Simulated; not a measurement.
Computed with an electronic-structure code on PBE0-D4/def2-TZVP structures; ΔE is electronic, products minus reactants. CCSD(T)/CBS adds triple-zeta CCSD(T) − MP2 to the extrapolated MP2 energy (def2 sets, frozen cores). This one scheme is used for every species. DFT in def2-TZVPP. HSE06 is defined as in plane-wave codes. Scalar relativity is left out up to krypton. Each species was taken in one conformer, which may not be the lowest.

Consider the hydrogenolysis of a Zn–Si bond: `FC[SiH2][ZnH]` + H₂ → `[ZnH2]` + `FC[SiH3]`.

(1) Is it downhill or uphill in electronic energy at CCSD(T)/CBS, and by how much? (Best estimate.)

(2) What do these levels give: BLYP-D4, B97M-V, PBE0-D4, HSE06-D4, MP2/def2-SVP, MP2/def2-TZVPP? (Best estimate.)

Largest T1 diagnostic among the species: 0.016.

Answers

(1) Computed: Uphill: ΔE = +1.6 kcal/mol.

(2) The program gave: BLYP-D4 2.0, B97M-V -0.9, PBE0-D4 2.4, HSE06-D4 2.5, MP2/def2-SVP 0.6, MP2/def2-TZVPP 0.8 kcal/mol.

Leaving LDA and LC-ωPBE aside and taking each functional with its dispersion term where it has one, the values, not all of them listed here, spread over 4.7 kcal/mol, from B97M-V to revPBE-D4. The D4 term adds +1.4 kcal/mol with B3LYP and +0.8 kcal/mol with PBE0; it sums over pairs of atoms, weighted by their polarisabilities, and B3LYP, whose exchange is more repulsive, gets the larger term.

B3LYP here is the variant with VWN-RPA as its local correlation; programs differ in this.

Wall times of runs on species here (2 to 9 atoms): CCSD(T)/def2-SVP single point (2 runs), 0.1 to 1.2 s each on 2 threads; PBE0-D4/def2-TZVP vibrational analysis (4 runs), 0.15 to 88 s each on 2 to 4 threads. The processor was Arm Neoverse V2 (where recorded). Some hosts were shared, so the times are rough. The program was a development build.
